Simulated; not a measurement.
Results at the PBE0-D4/def2-TZVP geometry: size of the dipole moment (PBE/def2-TZVPP) 1.93 D; size of the dipole moment (ωB97M-V/def2-TZVPP) 2.06 D; size of the dipole moment (B3LYP/def2-TZVPP) 2.02 D.

Each molecule was computed in one conformer, which needn't be the lowest.

(1) Which molecule gave them?
A. `O[Si](O)(F)[SiH2]`•
B. `O[Si](F)Cl`•
C. `[O][InH][F]`•
D. `[CH2][Si](O)(O)Cl`•

Answers

(1) B. The others give `[CH2][Si](O)(O)Cl`•: 1.06, 1.09, 1.09; `[O][InH][F]`•: 3.02, 3.26, 3.22; `O[Si](O)(F)[SiH2]`•: 1.46, 1.53, 1.49.

B3LYP here is the variant with VWN-RPA as its local correlation; programs differ in this.

Wall-clock times of runs on species here: PBE0-D4/def2-TZVP vibrational analysis (3 runs), 58 s to 4.7 min each. They ran on 2 threads (processor not recorded). Development build of the program.
